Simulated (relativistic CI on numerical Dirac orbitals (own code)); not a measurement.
## Inner-shell lines of Sr V

These numbers are calculated, not measured: Dirac-Coulomb-Breit CI, KLI orbitals optimised for each configuration, model QED (radiative potential, 1s self-energy scaled to tabulated hydrogen-like ionisation energies), valence Slater integrals scaled by 0.9 (own radial code, finite nucleus).

Configuration list (outside the closed core 1s2 2s2 3s2 3p6 3d10): 2p⁶4s²4p⁴, 2p⁵4s²4p⁴4d, 2p⁵4s²4p⁴5s, 2p⁵4s²4p⁴5d, 2p⁶4s4p⁵, 2p⁵4s4p⁵4d, 2p⁵4s4p⁵5d. Levels of other configurations are missing.

The table holds the strongest lines. The upper levels have an inner-shell vacancy. Auger decay, open to those above the ionisation limit, is not computed, and radiative decays to configurations outside the model are missing too. Absolute energies can be off by a few tenths of a per cent, so close lines can change order. LS names give the leading component, which can be well under half, for lower levels too. Brackets number the levels in order of energy.

```tsv
λ (Å)	Upper	Lower	A (s⁻¹)	gA (s⁻¹)
6.34694	2p⁵4s²4p⁴4d ³P°2 [24]	2p⁶4s²4p⁴ ³P2 [1]	2.23e+12	1.11e+13
6.34364	2p⁵4s²4p⁴4d ³D°3 [29]	2p⁶4s²4p⁴ ³P2 [1]	2.09e+12	1.47e+13
6.34123	2p⁵4s²4p⁴4d ¹F°3 [79]	2p⁶4s²4p⁴ ¹D2 [4]	3.96e+12	2.77e+13
6.34049	2p⁵4s4p⁵4d ³D3 [173]	2p⁶4s4p⁵ ³P°2 [6]	3.14e+12	2.19e+13
6.33938	2p⁵4s²4p⁴4d ³F°2 [68]	2p⁶4s²4p⁴ ³P1 [2]	1.29e+12	6.47e+12
6.33877	2p⁵4s²4p⁴4d ³D°2 [73]	2p⁶4s²4p⁴ ³P1 [2]	1.28e+12	6.41e+12
6.33814	2p⁵4s²4p⁴4d ³D°1 [75]	2p⁶4s²4p⁴ ³P1 [2]	3.62e+12	1.09e+13
6.338	2p⁵4s²4p⁴4d ¹P°1 [97]	2p⁶4s²4p⁴ ¹S0 [5]	4.52e+12	1.36e+13
6.33788	2p⁵4s²4p⁴4d ³D°3 [59]	2p⁶4s²4p⁴ ³P2 [1]	1.00e+12	7.01e+12
6.33621	2p⁵4s²4p⁴4d ¹D°2 [87]	2p⁶4s²4p⁴ ¹D2 [4]	2.58e+12	1.29e+13
6.33588	2p⁵4s4p⁵4d ³P2 [206]	2p⁶4s4p⁵ ³P°2 [6]	1.35e+12	6.75e+12
6.33198	2p⁵4s4p⁵4d ³D3 [243]	2p⁶4s4p⁵ ³P°2 [6]	1.16e+12	8.09e+12
6.33128	2p⁵4s4p⁵4d ³D2 [248]	2p⁶4s4p⁵ ³P°2 [6]	1.81e+12	9.04e+12
6.26746	2p⁵4s²4p⁴5d ¹F°3 [267]	2p⁶4s²4p⁴ ¹D2 [4]	9.24e+11	6.47e+12
6.13666	2p⁵4s²4p⁴4d ³P°2 [413]	2p⁶4s²4p⁴ ³P2 [1]	1.68e+12	8.38e+12
6.13103	2p⁵4s²4p⁴4d ¹F°3 [445]	2p⁶4s²4p⁴ ¹D2 [4]	2.78e+12	1.95e+13
6.13038	2p⁵4s4p⁵4d ⁵D3 [491]	2p⁶4s4p⁵ ³P°2 [6]	1.41e+12	9.85e+12
6.12903	2p⁵4s4p⁵4d ³D2 [492]	2p⁶4s4p⁵ ³P°2 [6]	1.25e+12	6.24e+12
6.12826	2p⁵4s²4p⁴4d ³D°3 [434]	2p⁶4s²4p⁴ ³P2 [1]	9.48e+11	6.64e+12
6.12745	2p⁵4s²4p⁴4d ³F°2 [448]	2p⁶4s²4p⁴ ¹D2 [4]	1.44e+12	7.18e+12
```

Run time: the run behind this took 2 s of wall time on one thread (processor not recorded).
